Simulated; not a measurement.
All-electron atom: Hs XIII in [Rn] 5f10. All-electron calculation, scalar-relativistic Kohn-Sham, PBE, spin-polarised, spherical densities, finite nucleus; open shells are filled with parallel spins first (spin-orbit coupling, left out, can overturn this in heavy ions); Fermi nuclear charge, rms radius 5.97 fm (estimated from 0.836 A^(1/3) + 0.57 fm). Program: a radial shooting solver on a logarithmic mesh with Libxc functionals.

Unscreened Slater integrals over Kohn-Sham orbitals (cm^-1). They are taken over the spin-up orbitals. Empty in this configuration: 6d.

integral,value
"F0(6p,6p)",173910
"F2(6p,6p)",96156
"F0(6p,5f)",200750
"F2(6p,5f)",84722
"G2(6p,5f)",39458
"G4(6p,5f)",32387
"F0(6p,6s)",186640
"G1(6p,6s)",114130
"F0(6p,6d)",157040
"F2(6p,6d)",83044
"G1(6p,6d)",96961
"G3(6p,6d)",62501
"F0(5f,5f)",267970
"F2(5f,5f)",138190
"F4(5f,5f)",92787
"F6(5f,5f)",69217
"F0(5f,6s)",226420
"G3(5f,6s)",58844
"F0(5f,6d)",174250
"F2(5f,6d)",62533
"F4(5f,6d)",33728
"G1(5f,6d)",21256
"G3(5f,6d)",20497
"G5(5f,6d)",17069
"F0(6s,6s)",204810
"F0(6s,6d)",165040
"G2(6s,6d)",52990
"F0(6d,6d)",145440
"F2(6d,6d)",79989
"F4(6d,6d)",55525

Derived for the open shells (J is the average intra-shell exchange parameter used in DFT+U). 5f: F4/F2 = 0.671, F6/F2 = 0.501, J = (286 F2 + 195 F4 + 250 F6)/6435 = 11640 cm^-1.

Time and hardware: the run behind this needed 0.51 s of wall time on one thread (processor not recorded).
